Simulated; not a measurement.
Species: Pb XIX. Configuration: [Kr] 4d10 4f14 5s2 5p2 (the NIST ground configuration).

Calculated with a radial shooting solver on a logarithmic mesh with Libxc functionals: non-relativistic Kohn-Sham, LDA (Slater exchange, Perdew-Wang correlation), spin-unpolarised, spherical densities, point nucleus; relativity is left out, which matters for an element this heavy.

Energy parts (eV):
| part | energy |
|---|---|
| total | -528001.47 |
| kinetic | 527851.10 |
| electron-nucleus | -1230854.47 |
| Hartree | 184223.36 |
| exchange-correlation | -9221.46 |

Orbitals (lengths in bohr, moments of r in powers of bohr):
orbital	occ.	eigenvalue (eV)	<r>	<r^2>
1s	2	-79349.47	0.01847	0.0004556
2s	2	-13704.73	0.07764	0.007061
2p	6	-13216.98	0.06555	0.005200
3s	2	-3565.042	0.1952	0.04340
3p	6	-3332.186	0.1857	0.03983
3d	10	-2896.566	0.1618	0.03051
4s	2	-1086.549	0.4249	0.2031
4p	6	-984.0336	0.4269	0.2065
4d	10	-794.3526	0.4293	0.2118
4f	14	-536.4218	0.4306	0.2182
5s	2	-462.8472	0.8559	0.8137
5p	2	-423.1036	0.8865	0.8755

The highest occupied level is 5p at -423.10 eV. The electron density at the nucleus is 3.958e+05 e/bohr^3. Summed over all electrons, <r^2> = 10.87 bohr^2, which gives a Langevin (diamagnetic) susceptibility term of -8.61 x 10^-6 cm^3/mol. The density falls to 0.001 e/bohr^3 at r = 1.84 bohr. Virial ratio -V/T = 2.00028. For comparison, the ionisation energy in NIST's Atomic Spectra Database is 478 eV (theoretical). In exact Kohn-Sham theory the highest level is minus the ionisation energy, but local and semilocal functionals leave it too shallow, through self-interaction and a potential that decays too fast; potentials with the right tail come closer.

Beside tabulated values, note that spin-unpolarised runs miss the spin-polarisation part of the exchange energy of open shells.

Run time: the run behind this took 0.11 s of wall time on one thread (processor not recorded).
